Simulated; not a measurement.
The numbers below are computed, except where a source is named.
Hs5+, configuration [Rn] 5f14 6d2 7s1 (not the ground configuration).

Level of theory: scalar-relativistic Kohn-Sham, PBE, spin-polarised, spherical densities, finite nucleus; open shells are filled with parallel spins first (spin-orbit coupling, left out, can overturn this in heavy ions); Fermi nuclear charge, rms radius 5.97 fm (estimated from 0.836 A^(1/3) + 0.57 fm) (a radial shooting solver on a logarithmic mesh with Libxc functionals).

Energy parts (hartree):
| part | energy |
|---|---|
| total | -42519.7137 |
| kinetic | 54610.0151 |
| electron-nucleus | -111599.4018 |
| Hartree | 15104.0357 |
| exchange-correlation | -634.3626 |

Orbitals (lengths in bohr, moments of r in powers of bohr; r(90%) holds 90 % of the orbital's charge):
orbital  occ.  eigenvalue (hartree)       <r^4>      <r^2>      <r>  r(90%)
1s up       1             -6401.203   7.843e-08  0.0001598  0.01051  0.0199
1s down     1             -6401.202   7.843e-08  0.0001598  0.01051  0.0199
2s up       1             -1281.739   9.793e-06   0.002334  0.04408  0.0696
2s down     1             -1281.735   9.793e-06   0.002334  0.04408  0.0696
2p up       3             -988.1509  0.00001107   0.002340  0.04359  0.0717
2p down     3             -988.1479  0.00001107   0.002340  0.04359  0.0717
3s up       1             -341.4165   0.0003466    0.01511   0.1147   0.169
3s down     1             -341.4151   0.0003466    0.01511   0.1147   0.169
3p up       3             -262.6216   0.0004873    0.01764   0.1231   0.185
3p down     3             -262.6202   0.0004873    0.01764   0.1231   0.185
3d up       5             -210.9343   0.0003890    0.01498   0.1133   0.175
3d down     5             -210.9320   0.0003890    0.01498   0.1133   0.175
4s up       1             -96.86918    0.006528    0.06771   0.2449   0.350
4s down     1             -96.86625    0.006528    0.06771   0.2449   0.350
4p up       3             -71.32714     0.01018    0.08395   0.2720   0.392
4p down     3             -71.32436     0.01018    0.08395   0.2720   0.392
4d up       5             -51.63626     0.01240    0.09053   0.2808   0.413
4d down     5             -51.63298     0.01240    0.09053   0.2808   0.413
4f up       7             -32.79339     0.01162    0.08286   0.2679   0.408
4f down     7             -32.79029     0.01162    0.08285   0.2679   0.408
5s up       1             -25.66282     0.09794     0.2656   0.4874   0.685
5s down     1             -25.65623     0.09795     0.2656   0.4875   0.686
5p up       3             -17.26674      0.1747     0.3519   0.5601   0.793
5p down     3             -17.26083      0.1746     0.3519   0.5601   0.793
5d up       5             -10.23944      0.3113     0.4594   0.6367   0.919
5d down     5             -10.23301      0.3104     0.4589   0.6364   0.919
6s up       1              -6.05278       1.883      1.158    1.020    1.44
6s down     1              -6.02237       1.846      1.148    1.016    1.43
6p up       3              -3.90169       4.507      1.776    1.262    1.79
6p down     3              -3.84340       4.377      1.751    1.253    1.78
5f up       7              -3.79196      0.9546     0.7430   0.7966    1.22
5f down     7              -3.77708      0.9257     0.7346   0.7928    1.21
6d up       2              -2.18600       14.87      3.169    1.680    2.43
6d down     0              -2.09833       14.66      3.139    1.671    2.42
7s up       1              -2.04221       38.11      5.271    2.183    3.05
7s down     0              -1.94978       38.44      5.295    2.189    3.05

The highest occupied level is 7s up at -55.571 eV. The configuration is held as typed, so some empty levels lie below it. Spin moment in Bohr magnetons: 3. The spin density at the nucleus is 1809 e/bohr^3 (1s 5, 2s -4, 3s 3, 4s 3, 5s 2, 6s -102, 7s 1902). The electron density at the nucleus is 2.821e+07 e/bohr^3 (large components only). Summed over all electrons, <r^2> = 45.08 bohr^2, which gives a Langevin (diamagnetic) susceptibility term of -35.7 x 10^-6 cm^3/mol.

The calculation behind this took 0.48 s of wall time on one thread (processor not recorded).
